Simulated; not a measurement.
Reactions of `BN([SiH3])[SiH2]F`.

Program: an electronic-structure code. Geometries: PBE0-D4/def2-TZVP. ΔE: electronic, gas phase. CCSD(T)/CBS is the MP2 limit (def2-TZVPP, def2-QZVPP) plus CCSD(T) − MP2 in def2-TZVPP, frozen cores. This one scheme is used for every species. Elements past krypton have def2 core potentials. For Br, I, Mg, Sn outer-core shells are correlated without core-valence functions, which leaves a few kJ/mol of doubt a bond. Scalar relativity is left out up to krypton. Each species was taken in one conformer, which may not be the lowest.

| reaction | CCSD(T)/CBS(def2) (kJ/mol) |
| --- | --- |
| `BN([SiH3])[SiH2]F` + `CCNC` → `CN[SiH2]F` + `BN([SiH3])CC` | ? |
| `BN([SiH3])[SiH2]F` + `F[CH]([AlH2])[SiH3]` → `F[CH]([SiH3])[AlH][SiH3]` + `BN[SiH2]F` | 31 |
| `BN([SiH3])[SiH2]F` → `BN[SiH2]F` + `[SiH2]` | ? |
| `BN([SiH3])[SiH2]F` + HI → `F[SiH2]I` + `BN[SiH3]` | -26 |
| `BN([SiH3])[SiH2]F` + `OBF` → `BOBF` + `F[SiH2]N[SiH3]` | 5 |
| `BN([SiH3])[SiH2]F` + `[F][SnH]([Cl])[Br]` → `BN([SiH3])[SiH3]` + `[F][Sn]([F])([Cl])[Br]` | 109 |
| `BN([SiH3])[SiH2]F` + `C[O][Mg][OH]` → `C[O][Mg][O][SiH3]` + `BN[SiH2]F` | -85 |
| `BN([SiH3])[SiH2]F` + `CBCC` → `BB(C)CC` + `F[SiH2]N[SiH3]` | 132 |
| `BN([SiH3])[SiH2]F` + `[CH3][AlH][CH2]F` → `F[CH2][AlH][SiH3]` + `BN(C)[SiH2]F` | 110 |
| `BN([SiH3])[SiH2]F` + `NCS` → `BNCS` + `F[SiH2]N[SiH3]` | ? |

(1) Fill in the missing values. (Estimate.)

Largest T1 diagnostic: 0.014, for `[SiH2]`.

## Answers

(1) The calculation gave: `BN([SiH3])[SiH2]F` + `CCNC` → `CN[SiH2]F` + `BN([SiH3])CC`: -7.8 kJ/mol; `BN([SiH3])[SiH2]F` → `BN[SiH2]F` + `[SiH2]`: +275.7 kJ/mol; `BN([SiH3])[SiH2]F` + `NCS` → `BNCS` + `F[SiH2]N[SiH3]`: -38.9 kJ/mol.

Wall times of runs on species here (2 to 15 atoms): PBE0-D4/def2-TZVPP single point (26 runs), 0.25 to 7 s each on 2 to 4 threads; CCSD(T)/def2-TZVPP single point (26 runs), 0.35 s to 24 min each on 2 to 4 threads, plus one NVIDIA H100 GPU for 3 of the runs. They ran on various AMD EPYC, Arm Neoverse and Intel Xeon processors (where recorded). Some hosts and some GPUs were shared, so the times are rough. The program was a development build.
